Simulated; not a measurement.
Reactions of `F[Si](F)(Cl)S[SiH2]Cl`.

Calculated with an electronic-structure code (gas phase, PBE0-D4/def2-TZVP geometries, no zero-point term in ΔE). CBS: MP2 limit from def2 TZ/QZ plus the TZ coupled-cluster correction, frozen cores. This one scheme is used for every species. DFT in def2-TZVPP. For Ge outer-core shells are correlated without core-valence functions, which leaves a few kJ/mol of doubt a bond. Scalar relativity is left out up to krypton. Each species was taken in one conformer, which may not be the lowest.

```tsv
reaction	ωB97X-V (kcal/mol)	B2PLYP (kcal/mol)	MP2/CBS(def2) (kcal/mol)	CCSD(T)/CBS(def2) (kcal/mol)
`F[Si](F)(Cl)S[SiH2]Cl` + `C[SiH2]C` → `C[SiH](C)[SiH2]Cl` + `F[Si](F)(S)Cl`	14.7	15.1	17.8	15.4
`F[Si](F)(Cl)S[SiH2]Cl` + `CO[SiH](F)S` → `CO[SiH](F)S[SiH2]Cl` + `F[Si](F)(S)Cl`	-1.2	-1.6	-1.5	-1.5
`F[Si](F)(Cl)S[SiH2]Cl` + CH₄ → `C[SiH2]Cl` + `F[Si](F)(S)Cl`	14.7	14.0	16.8	15.2
`F[Si](F)(Cl)S[SiH2]Cl` + `[SH][GeH3]` → `Cl[SiH2][S][GeH3]` + `F[Si](F)(S)Cl`	0.0	-0.6	-0.7	-0.6
`F[Si](F)(Cl)S[SiH2]Cl` + H₂ → `F[SiH](F)Cl` + `S[SiH2]Cl`	8.9	6.6	11.9	9.4
`F[Si](F)(Cl)S[SiH2]Cl` + `[NH2][GeH2][Cl]` → `Cl[SiH2][NH][GeH2][Cl]` + `F[Si](F)(S)Cl`	-1.1	-2.1	-0.5	-1.4
```

Largest T1 diagnostic: 0.012, for `CO[SiH](F)S`.

Wall-clock times of runs on species here: PBE0-D4/def2-TZVP vibrational analysis (11 runs), 0.15 s to 2.4 min each. They ran on 2 to 4 threads of Intel Xeon at 2.8 GHz (where recorded). Some shared hosts; development build.
